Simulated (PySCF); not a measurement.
**Mayer bond orders and bond lengths**

C6H9NSi2.
SMILES with atom numbers: `[CH:1]#[C:2][SiH2:3][Si@H:4]1[CH2:5][C@H:6]([C:7]#[N:8])[CH2:9]1` (hydrogens: H10 on C1; H11, H12 on Si3; H13 on Si4; H14, H15 on C5; H16 on C6; H17, H18 on C9)

Structure used (GFN2-xTB), in Å, numbered top down from 1:
```xyz
18
C6H9NSi2 angstrom
C      2.6849    0.9895    1.4445
C      2.3854   -0.0808    0.9841
Si     1.8278   -1.6854    0.2454
Si    -0.3197   -1.3326   -0.5521
C     -1.4132   -0.2999    0.6451
C     -1.0758    0.9838   -0.1481
C     -2.2097    1.8344   -0.3614
N     -3.1373    2.4780   -0.5525
C     -0.5279    0.3547   -1.4501
H      2.9631    1.9195    1.8520
H      2.7989   -2.0310   -0.8009
H      1.9037   -2.6924    1.3116
H     -1.0353   -2.4412   -1.2015
H     -2.4770   -0.5270    0.5873
H     -1.1465   -0.2392    1.6982
H     -0.2936    1.5544    0.3602
H     -1.2852    0.3542   -2.2331
H      0.3487    0.8675   -1.8404
```

Bond orders from the PBE0/pcSseg-1 density (PySCF). Geometry: GFN2-xTB, one conformer, isolated molecule.

How far do the computed orders between heavy atoms stray from the drawn ones?

The largest departure is 0.442, at C1–C2 (drawn triple, 2.558). Drawn double or triple, more than 0.30 short of the drawn order: C1–C2 (2.558).

Give the Mayer order of every bond, beside its length.

| bond | drawn as | length (Å) | Mayer order |
| --- | --- | --- | --- |
| C1–C2 | triple | 1.203 | 2.558 |
| C2–Si3 | single | 1.852 | 0.899 |
| Si3–Si4 | single | 2.318 | 0.907 |
| Si4–C5 | single | 1.922 | 0.913 |
| C5–C6 | single | 1.546 | 0.958 |
| C6–C7 | single | 1.433 | 0.997 |
| C7–N8 | triple | 1.145 | 3.068 |
| C6–C9 | single | 1.546 | 0.958 |
| C9–Si4 | single | 1.923 | 0.913 |
| C1–H10 | single | 1.053 | 1.087 |
| Si3–H11 | single | 1.469 | 0.932 |
| Si3–H12 | single | 1.469 | 0.932 |
| Si4–H13 | single | 1.471 | 0.949 |
| C5–H14 | single | 1.089 | 0.942 |
| C5–H15 | single | 1.088 | 0.950 |
| C6–H16 | single | 1.094 | 0.905 |
| C9–H17 | single | 1.089 | 0.942 |
| C9–H18 | single | 1.088 | 0.950 |

Bonds between the same two heavy elements. C–C: lowest C5–C6 and C6–C9 (0.958, 1.546 Å), highest C1–C2 (2.558, 1.203 Å). C–Si: all 3 within 0.02 of one another (0.899 to 0.913). Bonds named together lie within 0.004.

Sum the orders of all bonds at each heavy atom with more than one neighbour and set the sums beside the valence in the SMILES.

C1 3.645 (drawn 4), C2 3.457 (drawn 4), Si3 3.670 (drawn 4), Si4 3.682 (drawn 4), C5 3.763 (drawn 4), C6 3.818 (drawn 4), C7 4.065 (drawn 4), C9 3.763 (drawn 4). Orders between atoms that aren't bonded are not in these sums.

Mayer orders depend on the basis set.

Run time: the PBE0/pcSseg-1 NMR shielding run behind this (18 atoms in its input) needed 68 s on one thread of Arm Neoverse N1, with a peak memory of 1 GiB. The host was shared with other jobs, which can slow a run.
